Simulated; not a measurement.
## Ligand exchange: C5H12 + C2H7MgN → C4H11N + C3H8Mg

Species: C5H12 `CCCCC`, singlet; C2H7MgN `C[CH2][Mg][NH2]`, singlet; C4H11N `CCCCN`, singlet; C3H8Mg `C[CH2][Mg][CH3]`, singlet. The partners trade CH3 for NH2: C–CH3 and Mg–NH2 bonds give way to C–NH2 and Mg–CH3.

Shapes, held fixed at every level: PBE0-D4/def2-TZVP. Flexible molecules stand in one conformer, not always the lowest. Programs: an electronic-structure code. Electronic energies: no zero-point or thermal term.

Question: Estimate ΔE of this reaction.

Answer: The highest level, CCSD(T)/def2-TZVPP, gives ΔE = +104.0 kJ/mol; the levels span +96.4 to +106.3. The column of differences is taken from that level and isn't an error. No measured value is set beside it here. Outer-core shells of Mg are correlated, in sets that cover them unevenly.

```csv
level,kind,ΔE (kJ/mol),less CCSD(T)/def2-TZVPP
PBE-D4/def2-TZVPP,GGA,+96.4,-7.6
r2SCAN-D4/def2-TZVPP,meta-GGA,+104.5,+0.5
B3LYP-D4/def2-TZVPP,global hybrid,+102.8,-1.2
PBE0-D4/def2-TZVPP,global hybrid,+98.9,-5.1
wB97M-V/def2-TZVPP,range-separated hybrid,+101.9,-2.1
wB97X-V/def2-TZVPP,range-separated hybrid,+102.7,-1.3
B2PLYP/def2-TZVPP,double hybrid,+106.3,+2.3
CCSD(T)/def2-TZVPP,coupled cluster or CI,+104.0,0.0
```

Run times: 33 timed runs behind this (inputs of 11 to 17 atoms) took 1.7 s to 4.1 min of wall time each (median 5.5 s), on 2 to 4 threads of various AMD EPYC, Arm Neoverse and Intel Xeon processors, plus one NVIDIA H100 GPU for 8 of the runs. The hosts and some GPUs were shared, and the program was a development build.
